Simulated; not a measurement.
Al(PH3)Me3 (C3H12AlP). Charge 0, multiplicity 1. Geometry r2SCAN-D4/def2-SVP, basis def2-TZVP.

| run | HOMO (eV) | LUMO (eV) |
| --- | --- | --- |
| A | -8.26 | 0.80 |
| B | -7.07 | -0.15 |
| C | -8.45 | 0.93 |
| D | -6.07 | -0.80 |
| E | -5.83 | -1.05 |
| F | -6.16 | -0.98 |

Q: The runs used B97M-V, BHLYP, CAM-B3LYP, PBE, PBE0, r2SCAN. Estimate which is which.

A: A BHLYP (50 % exact exchange); B PBE0 (25 % exact exchange); C CAM-B3LYP (range-separated); D r2SCAN (0 % exact exchange); E PBE (0 % exact exchange); F B97M-V (0 % exact exchange). Exact exchange lowers occupied and raises empty levels; among semilocal functionals meta-GGAs tend to open the gap a little, and such runs are hard to tell apart. The gap grows from 4.78 eV (PBE) to 9.39 eV (CAM-B3LYP).

Run times: 6 timed runs behind this (inputs of 17 atoms) needed 1.7 to 4.7 s of wall time each (median 2.3 s), on 4 threads of Intel Xeon 6975P-C. The hosts were shared, and the program was a development build.
